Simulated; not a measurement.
The gradient vanishes at this geometry of YH3.

```xyz
4

Y      0.0000     0.0000     0.0000
H     -0.9966     0.0000     1.7262
H     -0.9966     0.0000    -1.7262
H      1.9932     0.0000     0.0000
```
Charge 0, spin multiplicity 1.

Minimum or saddle, according to MP2/def2-TZVP with def2 ECPs, restricted, no frozen orbitals?

Minimum. Modes (cm⁻¹): 116, 548, 548, 1492, 1492, 1559.
